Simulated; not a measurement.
C2H5NZn, SMILES `[CH3][Zn][CH]=N`, relaxed with RKS PBE0-D4/def2-TZVP in the Gaussian-basis code of the program from a PBE-D4/def2-SVP geometry. The force threshold is 0.005 eV/Å; the program also tests the step.

Charge 0, multiplicity 1.

Start:

```xyz
9

C     0.801    0.260    1.838
Zn   -0.158   -0.036    0.170
C    -1.109   -0.331   -1.546
N    -0.670   -0.251   -2.756
H     0.413    1.153    2.370
H     1.884    0.418    1.656
H     0.697   -0.611    2.518
H    -2.192   -0.612   -1.483
H     0.335    0.011   -2.767
```

Question: How much energy does the relaxation release, and in how many steps? (Best estimate.)

Answer: Computed: 0.04 eV, in 8 steps, 1 of them rejected.

Question: Which bonds change most? (Estimate.)

Answer: Computed: C3–H8 from 1.121 to 1.100 Å; N4–H9 from 1.039 to 1.022 Å; C1–H6 from 1.110 to 1.093 Å; C1–H7 from 1.110 to 1.093 Å.

Question: Give the relaxed structure. (Estimate.)

Answer: the program gave:
```xyz
9

C     0.801    0.259    1.818
Zn   -0.184   -0.043    0.174
C    -1.127   -0.336   -1.529
N    -0.641   -0.241   -2.703
H     0.427    1.143    2.339
H     1.864    0.411    1.617
H     0.705   -0.596    2.491
H    -2.191   -0.615   -1.519
H     0.347    0.019   -2.688
```

Wall time of a run on this molecule (9 atoms): PBE0-D4/def2-TZVP relaxation, 21 s. It ran on 4 threads of Arm Neoverse V2. The host was shared, so the time is rough. The program was a development build.
